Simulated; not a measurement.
[W(PH2)(CO)5]- (C5H2O5PW⁻). Charge -1, multiplicity 1. Geometry PBE-D4/def2-SVP, basis def2-TZVPD.

```
run  HOMO (eV)  LUMO (eV)
  A      -2.20       2.04
  B      -2.04       1.82
  C      -1.36       1.28
  D      -3.94       4.06
  E      -1.50       1.39
```

In the def2 sets W takes a core potential; there is no spin–orbit coupling. B3LYP takes the VWN-RPA correlation.

The runs used B3LYP, HF, PBE, PBE0, r2SCAN. Estimate which is which.

A PBE0 (25 % exact exchange); B B3LYP (20 % exact exchange); C PBE (0 % exact exchange); D HF (100 % exact exchange); E r2SCAN (0 % exact exchange). Exact exchange lowers occupied and raises empty levels; among semilocal functionals meta-GGAs tend to open the gap a little, and such runs are hard to tell apart. The gap grows from 2.64 eV (PBE) to 8.00 eV (HF).

Time and hardware: 5 timed runs behind this (inputs of 14 atoms) took 17 to 49 s of wall time each (median 29 s), on 4 threads of Arm Neoverse V1. Among them: PBE-D4/def2-TZVPD single point, 17 s. The hosts were shared with other jobs. The program was a development build.
